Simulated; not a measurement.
The numbers below are computed, except where a source is named.
Isoelectronic series with 30 electrons, all held in the configuration [Ar] 3d10 4s2, which need not be the ground one along the series. Code: a radial shooting solver on a logarithmic mesh with Libxc functionals. Model: scalar-relativistic Kohn-Sham, PBE, spin-unpolarised, spherical densities, finite nucleus; Fermi nuclear charge, rms radius of each element as measured or else 0.836 A^(1/3) + 0.57 fm. Total energies (hartree) and orbital eigenvalues (eV):

| ion | E (hartree) | 4s | 3d | 3p |
|---|---|---|---|---|
| Lu41+ | -13479.9788 | -2053.963 | -3413.970 | -3865.069 |
| Ta43+ | -14371.7857 | -2240.843 | -3713.679 | -4193.503 |
| Re45+ | -15297.4349 | -2436.762 | -4025.871 | -4536.029 |
| Ir47+ | -16257.6905 | -2641.923 | -4350.577 | -4892.789 |
| Au49+ | -17253.3736 | -2856.547 | -4687.829 | -5263.930 |
| Tl51+ | -18285.3492 | -3080.871 | -5037.659 | -5649.608 |
| Bi53+ | -19354.5491 | -3315.148 | -5400.104 | -6049.984 |
| At55+ | -20462.0534 | -3559.668 | -5775.197 | -6465.225 |
| Fr57+ | -21608.5415 | -3814.671 | -6162.984 | -6895.514 |
| Ac59+ | -22796.0196 | -4080.605 | -6563.490 | -7341.019 |
| Pa61+ | -24025.1575 | -4357.738 | -6976.765 | -7801.940 |
| Np63+ | -25297.4309 | -4646.470 | -7402.849 | -8278.473 |
| Am65+ | -26613.7124 | -4947.120 | -7841.794 | -8770.836 |
| Bk67+ | -27977.8111 | -5260.501 | -8293.609 | -9279.200 |
| Es69+ | -29389.3394 | -5586.766 | -8758.373 | -9803.828 |
| Md71+ | -30850.9293 | -5926.576 | -9236.119 | -10344.94 |
| Lr73+ | -32364.6204 | -6280.518 | -9726.896 | -10902.76 |
| Db75+ | -33933.4875 | -6649.389 | -10230.74 | -11477.55 |
| Bh77+ | -35559.7554 | -7033.859 | -10747.70 | -12069.55 |
| Mt79+ | -37245.6224 | -7434.611 | -11277.84 | -12679.04 |
| Rg81+ | -38995.1149 | -7852.698 | -11821.19 | -13306.29 |
| Mc85+ | -42699.3108 | -8744.908 | -12947.72 | -14615.21 |
| Ts87+ | -44662.2188 | -9221.314 | -13531.01 | -15297.49 |

Time and hardware: 23 timed runs behind this took 0.1 to 0.12 s of wall time each (median 0.11 s), on one thread (processor not recorded).
